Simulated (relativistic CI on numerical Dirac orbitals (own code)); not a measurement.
Cf⁵⁰⁺: q coefficients and field-shift factors

Calculated at this level of theory: Dirac-Coulomb-Breit CI, KLI orbitals optimised for each configuration, derivatives by finite differences, unscaled Slater integrals, QED left out (own radial code, finite nucleus).

Configuration list (outside the closed core [Ar] 3d10): 4s2.4p6.4d10.4f2, 4s2.4p6.4d9.4f3, 4s2.4p5.4d10.4f3, 4s2.4p6.4d10.4f.5s, 4s2.4p6.4d10.4f.5p, 4s.4p6.4d10.4f3, 4s2.4p6.4d10.5s2, 4s2.4p6.4d9.4f2.5s. Levels of other configurations are missing.

With x = (α/α₀)² − 1 an excitation energy changes as ω = ω₀ + qx; K = 2q/ω₀ is the relative enhancement. Terms are leading LS components, so labels can repeat. The field-shift factor is F = δν/δ⟨r²⟩ for the transition from the lowest level.

Lowest level 4s2.4p6.4d10.4f2 3H_4.

| Level | ω₀ (cm⁻¹) | q (cm⁻¹) | K | F (GHz/fm²) |
| --- | --- | --- | --- | --- |
| 4s2.4p6.4d10.4f2 3F_2 | 41630 | 5489 | 0.264 | 1.59 |
| 4s2.4p6.4d10.4f2 3P_0 | 153518 | 14490 | 0.189 | 5.78 |
| 4s2.4p6.4d10.4f2 3H_5 | 167986 | 162800 | 1.94 | 23.7 |
| 4s2.4p6.4d10.4f2 1G_4 | 189360 | 162500 | 1.72 | 24.2 |
| 4s2.4p6.4d10.4f2 3F_3 | 192423 | 164600 | 1.71 | 24.5 |
| 4s2.4p6.4d10.4f2 1I_6 | 240874 | 173900 | 1.44 | 27.2 |
| 4s2.4p6.4d10.4f2 3P_2 | 247865 | 162700 | 1.31 | 25.7 |
| 4s2.4p6.4d10.4f2 3P_1 | 278873 | 166900 | 1.2 | 26.9 |
| 4s2.4p6.4d10.4f2 3H_6 | 366721 | 311400 | 1.7 | 46.7 |
| 4s2.4p6.4d10.4f2 3F_4 | 367975 | 327300 | 1.78 | 48.4 |
| 4s2.4p6.4d10.4f2 3P_2 | 431248 | 326000 | 1.51 | 49.9 |
| 4s2.4p6.4d10.4f2 1S_0 | 550482 | 318000 | 1.16 | 52.4 |
| 4s2.4p6.4d9.4f3 5H°_4 | 2580976 | 27050 | 0.021 | 151 |

At this charge energies of transitions that change n are usually good to better than 1 %, and those within a shell (Δn = 0) to a few per cent.
